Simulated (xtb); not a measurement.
Here is a job for xtb.
```
$ xtb mol.xyz --gfn 2 --uhf 1 --opt --json

# file mol.xyz
8

C      1.45683442    -0.07071903    -0.35352097
S     -0.07600970    -0.26761038     0.53147094
C     -1.50191326     0.39699650    -0.51554249
H      2.26737997    -0.13894824     0.22410141
H      1.42344486     0.71523780    -0.91761556
H     -1.03938120     1.50087381    -0.77244226
H     -1.05922567    -0.29392747    -1.49094983
H     -2.08866974     0.30205546    -0.01427761
```

Question: What does this run give for the dipole moment, total energy at the end of the optimisation?

Answer: 
| Property | Result |
|---|---|
| dipole moment | 1.95 D |
| total energy at the end of the optimisation | -9.9900 Eh |
